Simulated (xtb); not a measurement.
xtb was given this input:
```
$ xtb mol.xyz --gfn 2 --chrg 1 --etemp 3000 --json

# file mol.xyz
12

Si    -1.55075313     0.89716388    -0.06912409
N     -0.10998865     0.06363220    -0.00490269
Si     0.01475963    -1.74910214    -0.26822658
Si     1.50349821     0.87073790     0.33590221
H     -2.77609335     0.16803312    -0.33254431
H     -1.54522544     2.33199805     0.13992357
H      0.78229816    -1.87956521    -1.50035757
H     -1.37520083    -2.18525342    -0.38689204
H      0.69207057    -2.24524977     0.92246084
H      1.91513349     0.31900846     1.62059431
H      1.18338014     2.29622827     0.37834173
H      2.34849174     0.48618017    -0.78692921
```

### Question
What does this run give for the total energy (a free energy at this electronic temperature), HOMO-LUMO gap, partial charges in atom order?

### Answer

total energy (a free energy at this electronic temperature): -11.8419 Eh
HOMO-LUMO gap: 3.28 eV
partial charges in atom order: Si1 0.56, N2 -0.45, Si3 0.52, Si4 0.52, H5 0.03, H6 0.03, H7 -0.03, H8 -0.05, H9 -0.03, H10 -0.03, H11 -0.05, H12 -0.03
